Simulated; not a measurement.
Reaction (ligand exchange at the Sn–O bond): `[OH][SnH]([Cl])[Cl]` + CH₃OH → `C[O][SnH]([Cl])[Cl]` + H₂O

Gas-phase electronic energies from the program, PBE0-D4/def2-TZVP geometries. CCSD(T)/CBS adds triple-zeta CCSD(T) − MP2 to the extrapolated MP2 energy (def2 sets, frozen cores). This one scheme is used for every species. DFT in def2-TZVPP. def2 core potentials past Kr. For Sn outer-core shells are correlated without core-valence functions, which leaves a few kJ/mol of doubt a bond. Each species was taken in one conformer, which may not be the lowest.

```json
{"species": "`[OH][SnH]([Cl])[Cl]`", "CAM-B3LYP-D4 energy (Eh)": "-1211.29124"}
{"species": "CH₃OH", "CAM-B3LYP-D4 energy (Eh)": "-115.72582"}
{"species": "`C[O][SnH]([Cl])[Cl]`", "CAM-B3LYP-D4 energy (Eh)": "-1250.57836"}
{"species": "H₂O", "CAM-B3LYP-D4 energy (Eh)": "-76.43873"}
```

Problem. Work out ΔE.

Solution. ΔE = (-1250.57836) + (-76.43873) − (-1211.29124) − (-115.72582) = -0.00003 Eh = -0.1 kJ/mol. CCSD(T)/CBS gives -5.9 kJ/mol.

Largest T1 diagnostic among the species: 0.013.

In def2-TZVPP, CCSD(T) changes the Hartree–Fock value by −9.9 kJ/mol (the triples alone add −1.7 kJ/mol) and MP2 changes it by −11.6 kJ/mol. Leaving LDA and LC-ωPBE aside and taking each functional with its dispersion term where it has one, the values, not all of them listed here, spread over 4.3 kJ/mol, from BLYP-D4 to B2PLYP. LDA lies −4.0 kJ/mol from PBE without D4.

Wall times of runs on species here (3 to 9 atoms): BLYP-D4/def2-TZVPP single point (4 runs), 0.2 to 3.8 s each; PBE0-D4/def2-TZVP vibrational analysis (3 runs), 0.8 s to 3.1 min each. They ran on 2 to 4 threads of Arm Neoverse V1 (where recorded). Some hosts were shared, so the times are rough. The program was a development build.
